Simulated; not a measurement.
Reaction (isomerisation): `ClC[SiH]1CC1` → `C[Si]1(Cl)CC1`

Gas-phase electronic energies from the program, PBE0-D4/def2-TZVP geometries. CCSD(T)/CBS adds triple-zeta CCSD(T) − MP2 to the extrapolated MP2 energy (def2 sets, frozen cores). DFT in def2-TZVPP. Each species was taken in one conformer, which may not be the lowest.

Task: Is it downhill or uphill in electronic energy at CCSD(T)/CBS, and by how much? (Estimate.)

Result: the program gave: Downhill: ΔE = -177.9 kJ/mol.

Task: What do these levels give: PBE-D4, PBE0-D4, ωB97X-V, PBE, r2SCAN, SCS-MP2/def2-TZVPP, CCSD/def2-TZVPP, CCSD(T)/def2-TZVPP, HF/def2-QZVPP, MP2/def2-QZVPP, HF/CBS(def2), MP2/CBS(def2)? (Estimate.)

Result: The calculation gave: PBE-D4 -171.8, PBE0-D4 -177.6, ωB97X-V -176.8, PBE -170.8, r2SCAN -181.8, SCS-MP2/def2-TZVPP -178.5, CCSD/def2-TZVPP -177.9, CCSD(T)/def2-TZVPP -176.6, HF/def2-QZVPP -181.9, MP2/def2-QZVPP -184.5, HF/CBS(def2) -181.9, MP2/CBS(def2) -185.0 kJ/mol.

Largest T1 diagnostic among the species: 0.010.

From PBE to PBE0 (25 % exact exchange), in def2-TZVPP and without D4, ΔE moves by −5.9 kJ/mol.

Wall-clock times of runs on species here (12 atoms): PBE-D4/def2-TZVPP single point (2 runs), 1.1 to 2.4 s each; CCSD(T)/def2-TZVPP single point (2 runs), 49 s to 2.6 min each. They ran on 4 threads of AMD EPYC 9R45 or Arm Neoverse V2. The hosts were shared, so the times are rough. The program was a development build.
